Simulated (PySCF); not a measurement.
Nuclear quadrupole coupling in `OB(O)c1cc2[se]ccc2s1`

Species: C₆H₅BO₂SSe.
Z-matrix (Å and degrees, PBE0-D3(BJ)/def2-SVP geometry), rows numbered from 1:
```
O 
B   1  1.3653
O   2  1.3579  1  118.78
C   2  1.5592  1  122.96  3   179.69
C   4  1.3812  2  128.85  1    -0.89
C   5  1.4147  4  112.52  2  -179.46
Se  6  1.8671  5  136.04  4   179.81
C   7  1.8691  6   86.91  5  -179.74
C   8  1.3641  7  113.49  6     0.01
C   6  1.3962  5  113.27  4     0.09
S  10  1.7229  6  110.71  5    -0.08
H   1  0.9604  2  113.85  3   179.33
H   3  0.9633  2  111.81  1    -0.32
H   5  1.0922  4  123.60  2     0.50
H   8  1.0899  7  119.96  6  -179.98
H   9  1.0911  8  122.96  7   179.99
```

Field gradients from the PBE0/pcSseg-1 density (PySCF, non-relativistic), principal values in atomic units, ordered |Vxx| ≤ |Vyy| ≤ |Vzz|:

| atom | Vxx | Vyy | Vzz |
| --- | --- | --- | --- |
| O1 | -0.4784 | -0.9200 | 1.3984 |
| B2 | -0.1198 | -0.2052 | 0.3250 |
| O3 | -0.5292 | -0.8560 | 1.3852 |
| S11 | -0.3141 | -1.6444 | 1.9585 |

Task: Find the asymmetry η = (Vxx − Vyy)/Vzz and the couplings χ = eQV/h (234.96 MHz × Q in barn × V in au), with Q(17O) = −0.0256 b, Q(11B) = 0.04059 b, Q(33S) = −0.0678 b.

Result: 
```csv
atom,environment,nucleus,η,χzz (MHz),χxx (MHz),χyy (MHz)
O1,boron-bound oxygen,17O,0.32,-8.41,2.88,5.53
B2,three-coordinate boron,11B,0.26,3.100,-1.143,-1.957
O3,boron-bound oxygen,17O,0.24,-8.33,3.18,5.15
S11,thiophene-type sulfur,33S,0.68,-31.20,5.00,26.20
```

Task: What is Vzz at O1 in SI units (1 au = 9.71736 × 10²¹ V/m²)?

Result: 1.3984 au = 13.589 × 10²¹ V/m².

Task: What couplings would deuterons (Q(2H) = 0.00286 b) have in place of the hydrogens, at this geometry?

Result: 
```json
{"atom": "H12", "bonded to": "O1", "bond length (Å)": "0.960", "Vzz (au)": "0.4792", "η": "0.07", "χzz (kHz)": "322"}
{"atom": "H13", "bonded to": "O3", "bond length (Å)": "0.963", "Vzz (au)": "0.4674", "η": "0.06", "χzz (kHz)": "314"}
{"atom": "H14", "bonded to": "C5", "bond length (Å)": "1.092", "Vzz (au)": "0.3086", "η": "0.09", "χzz (kHz)": "207"}
{"atom": "H15", "bonded to": "C8", "bond length (Å)": "1.090", "Vzz (au)": "0.3114", "η": "0.09", "χzz (kHz)": "209"}
{"atom": "H16", "bonded to": "C9", "bond length (Å)": "1.091", "Vzz (au)": "0.3081", "η": "0.08", "χzz (kHz)": "207"}
```

One conformer (not necessarily the lowest) at the PBE0-D3(BJ)/def2-SVP geometry, without solvent, vibrations or thermal averaging. The calculation is non-relativistic, for selenium too. The small basis limits the accuracy of the gradients.

Time and hardware: the PBE0/pcSseg-1 NMR shielding run behind this (16 atoms in its input) took 22 s (wall time) on 2 threads of AMD EPYC 9R45, with a peak memory of 2 GiB. The host was shared with other jobs, which can slow a run.
